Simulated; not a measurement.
Reactions of CH6O4Si (`OC[Si](O)(O)O`).

Isolated molecules relaxed with PBE0-D4/def2-TZVP; ΔE leaves out vibrations. CCSD(T)/CBS adds triple-zeta CCSD(T) − MP2 to the extrapolated MP2 energy (def2 sets, frozen cores). This one scheme is used for every species. DFT in def2-TZVPP. For As, Ga outer-core shells are correlated without core-valence functions, which leaves a few kJ/mol of doubt a bond. Scalar relativity is left out up to krypton. Each species was taken in one conformer, which may not be the lowest.

| reaction | B2PLYP (kJ/mol) | CCSD(T)/CBS(def2) (kJ/mol) |
| --- | --- | --- |
| `OC[Si](O)(O)O` + H₂S → `OCS` + `O[SiH](O)O` | 34 | 36 |
| `OC[Si](O)(O)O` + `B[AsH2]` → `B[AsH]CO` + `O[SiH](O)O` | 22 | 22 |
| `OC[Si](O)(O)O` + `CCO` → `CCO[Si](O)(O)O` + CH₃OH | -133 | -133 |
| `OC[Si](O)(O)O` + H₂ → `O[SiH](O)O` + CH₃OH | -36 | -30 |
| `OC[Si](O)(O)O` + `C[SiH](O)[GaH2]` → `C[SiH](O)[Si](O)(O)O` + `O[CH2][GaH2]` | 38 | 37 |

Largest T1 diagnostic: 0.014, for `B[AsH2]`.

Wall-clock times of runs on species here: PBE0-D4/def2-TZVP vibrational analysis (10 runs), 0.15 s to 4.6 min each. They ran on 2 to 4 threads of various Arm Neoverse and Intel Xeon processors (where recorded). Some shared hosts; development build.
